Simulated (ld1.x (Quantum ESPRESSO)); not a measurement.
PBE ultrasoft dataset for Pd (Z = 46), scalar-relativistic all-electron reference.

| Item | Value |
| --- | --- |
| Element | Pd |
| Generator | ld1.x (Quantum ESPRESSO) 7.5 |
| Type | ultrasoft |
| Functional | PBE |
| Relativity | scalar-relativistic |
| Frozen core | [Ar] 3d10 4s2 |
| Valence charge | 16 |
| Reference configuration | 4p6 4d9.75 5s0 5p0 (charge +0.25) |
| Partial waves | 5s (bound, empty): rcut 1.60, rcutus 2.20 bohr; 5s channel at 2.35 Ry: rcut 1.60, rcutus 2.20 bohr; 4p (bound): rcut 1.40, rcutus 1.50 bohr; 5p (bound, empty): rcut 1.40, rcutus 1.50 bohr; 4d (bound): rcut 0.85, rcutus 1.15 bohr; 4d channel at 1.35 Ry: rcut 0.85, rcutus 1.15 bohr; 4f channel at 0.15 Ry: rcut 1.90, rcutus 2.25 bohr; 4f channel at 2.1 Ry: rcut 1.90, rcutus 2.25 bohr |
| Local potential | all-electron potential smoothed inside 1.30 bohr (lloc = -2) |
| Core correction | none |
| Augmentation charge | built from norm-conserving waves at rcut, not smoothed further |

All-electron outer shells of the reference configuration (PBE, scalar-relativistic, ld1.x):

| shell | level (eV) | outermost node (bohr) | outermost maximum (bohr) |
| --- | --- | --- | --- |
| 3d | -328.05 | – | 0.28 |
| 4s | -87.88 | 0.45 | 0.85 |
| 4p | -53.73 | 0.46 | 0.91 |
| 4d | -6.44 | 0.45 | 1.10 |
| 5s | -5.08 | 1.15 | 2.61 |
| 5p | -1.54 | 1.31 | 3.89 |

Question: Does the generator finish with these settings?

Answer: Yes, a potential is produced.

Question: Is the overlap operator S = 1 + Σ q|β⟩⟨β| positive definite (Bessel basis up to 400 Ry)?

Answer: No: its lowest eigenvalue is -0.092, in the s channel, so the generalised eigenproblem breaks down once the basis is large enough.

Its largest configuration-test error is +2278 meV (4p6 4d6 5s0 5p0), which is poor. 2 of 7 tests not solved or not reliable. Not counted: 4p6 4d9 5s1 5p0 (solver errors, printed error -3.3 eV); 4p6 4d8 5s1 5p0 (solver errors, printed error -3.9 eV).

A Bessel basis up to 400 Ry misses an occupied level by 0.88 Ry, so cutoffs and ghosts were not judged. Its overlap operator is not positive definite in a basis up to 400 Ry (lowest eigenvalue s -0.09), so the file is unfit for use: the generalised eigenproblem breaks down once the basis is large enough, and its test numbers describe a broken file.

Timing: the calculation behind this took 2.4 s of wall time on one thread (processor not recorded).
